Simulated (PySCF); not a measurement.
Here is a job for PySCF.
```python
from pyscf import gto, scf

mol = gto.M(
    atom='''
P    -0.00172480    0.00404332    0.12796810
H    -0.00586361    1.13365438   -0.67649381
H     1.01556265   -0.58418525   -0.60844934
H    -0.98382709   -0.61011888   -0.63457837
''',
    basis='pcseg-1',
    verbose=4,
    symmetry=True,
)

mf = scf.RHF(mol)
mf.kernel()
mf.analyze()
```

Problem. What dipole moment does HF/pcseg-1 run with PySCF give?

Solution. 0.81 D

Problem. Give the HOMO energy at the level HF/pcseg-1.

Solution. -10.63 eV

Problem. What total energy does HF/pcseg-1 give?

Solution. -342.4433 Eh
